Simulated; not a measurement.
Reaction (redistribution): `OBBS` + `N[Si]1(O)C[SiH2]1` → `OB(O)BS` + `N[SiH]1C[SiH2]1`

Gas-phase electronic energies from the program, PBE0-D4/def2-TZVP geometries. CCSD(T)/CBS adds triple-zeta CCSD(T) − MP2 to the extrapolated MP2 energy (def2 sets, frozen cores). One conformer a species, not always the lowest.

`OBBS`:

Cartesian coordinates in Å:
```
O -0.509 -0.855 -1.649
B -0.559 -0.725 -0.300
B 0.553 0.249 0.512
S 0.249 1.986 0.678
H -1.175 -1.453 -1.999
H -1.402 -1.343 0.308
H 1.530 -0.203 1.033
H 1.313 2.345 1.419
```

`N[Si]1(O)C[SiH2]1`:

```xyz
12

N    -0.959    1.610   -0.825
Si   -0.358    0.492    0.298
O    -0.687    1.039    1.811
C     1.304   -0.212   -0.129
Si    0.047   -1.690   -0.114
H    -0.483    1.772   -1.696
H    -1.927    1.883   -0.856
H    -0.917    0.361    2.448
H     1.808    0.032   -1.063
H     2.017   -0.252    0.695
H    -0.202   -2.286   -1.452
H     0.356   -2.750    0.884
```

`OB(O)BS`:

Cartesian coordinates in Å:
```
O 1.353 -1.033 0.853
B 0.229 -0.454 0.328
O -0.960 -1.073 0.572
B 0.236 0.979 -0.605
S -1.258 1.656 -1.249
H 2.154 -0.549 0.644
H -0.858 -1.870 1.104
H 1.215 1.612 -0.883
H -2.110 0.732 -0.764
```

`N[SiH]1C[SiH2]1`:

Cartesian coordinates in Å:
```
N 1.211 1.506 0.546
Si 0.330 0.536 -0.555
C 0.155 -1.288 -0.106
Si -1.557 -0.478 0.116
H 0.831 2.381 0.866
H 2.219 1.516 0.546
H 0.574 0.757 -2.005
H 0.637 -1.615 0.814
H 0.263 -2.025 -0.899
H -2.613 -0.903 -0.834
H -2.049 -0.389 1.511
```

| species | CCSD(T)/CBS(def2) energy (Eh) |
| --- | --- |
| `OBBS` | -524.99517 |
| `N[Si]1(O)C[SiH2]1` | -750.34519 |
| `OB(O)BS` | -600.24512 |
| `N[SiH]1C[SiH2]1` | -675.11134 |

Task: Work out ΔE.

Result: ΔE = (-600.24512) + (-675.11134) − (-524.99517) − (-750.34519) = -0.01610 Eh = -0.44 eV.

Largest T1 diagnostic among the species: 0.016.

In def2-TZVPP, CCSD(T) changes the Hartree–Fock value by −0.07 eV (the triples alone add −0.01 eV) and MP2 changes it by −0.05 eV.

Wall times of runs on species here (8 to 12 atoms): PBE0-D4/def2-TZVPP single point (4 runs), 2.3 to 3.6 s each on 2 to 4 threads; PBE0-D4/def2-TZVP relaxation (4 runs), 20 s to 2.5 min each on 2 to 4 threads; CCSD(T)/def2-TZVPP single point (4 runs), 38 s to 2.8 min each on 2 to 4 threads; PBE0-D4/def2-TZVP vibrational analysis (3 runs), 73 s to 2.3 min each on 2 threads. They ran on various Arm Neoverse and Intel Xeon processors. The hosts were shared with other jobs. The program was a development build.
